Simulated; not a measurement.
Species: the phosphorus ion P3+. Configuration: [He] 2s1 2p6 3s2 4f1 (not the ground configuration). Method: non-relativistic Kohn-Sham, r2SCAN, spin-polarised, spherical densities, point nucleus; open shells are filled with parallel spins first; meta-GGA in the generalised Kohn-Sham scheme; computed with a radial shooting solver on a logarithmic mesh with Libxc functionals.

Normalised radial functions P(r) = r R(r), r in bohr:

```
   r/bohr * 1s down, o 3p up (the largest magnitude, 2.79, reaches the edge; | marks zero, & curves that meet)
  0.01435                             o            *
  0.01631                             o             *
  0.01868                             o              *
   0.0214                             o                *
  0.02433                             o                 *
  0.02787                             o                   *
  0.03168                             o                     *
  0.03629                             o                      *
  0.04125                             o                       *
  0.04726                             |o                       *
  0.05371                             |o                        *
  0.06154                             |o                         *
  0.06994                             |o                         *
  0.08013                             |o                         *
  0.09107                             | o                       *
   0.1043                             | o                     *
   0.1195                             | o                   *
   0.1359                             |  o                *
   0.1557                             |  o             *
   0.1769                             |  o           *
   0.2027                             |   o       *
   0.2304                             |   o    *
   0.2639                             |   o *
   0.2999                             |   &
   0.3436                             |  *o
   0.3906                             | *o
   0.4475                             |* o
   0.5127                             * o
   0.5827                             &
   0.6675                            o*
   0.7587                          o  *
   0.8692                        o    *
   0.9879                       o     *
    1.132                      o      *
    1.286                     o       *
    1.474                     o       *
    1.675                     o       *
    1.919                      o      *
    2.181                       o     *
    2.499                         o   *
    2.863                          o  *
    3.254                           o *
    3.728                            o*
    4.237                            o*
    4.854                             &
    5.517                             &
    6.321                             &
    7.184                             &
    8.231                             &
    9.354                             &
    10.72                             &
    12.18                             &
    13.96                             &
```

1s down: eigenvalue -2170.8 eV, 0 radial nodes, <r> = 0.104 bohr, 90 % of the charge inside 0.186 bohr. 3p up (empty): eigenvalue -45.314 eV, 1 radial node at r = 0.596 bohr, <r> = 1.65 bohr, 90 % of the charge inside 2.46 bohr.

Run time: the run behind this needed 0.16 s of wall time on one thread of Arm Neoverse N1. The host was shared with other jobs, which can slow a run.
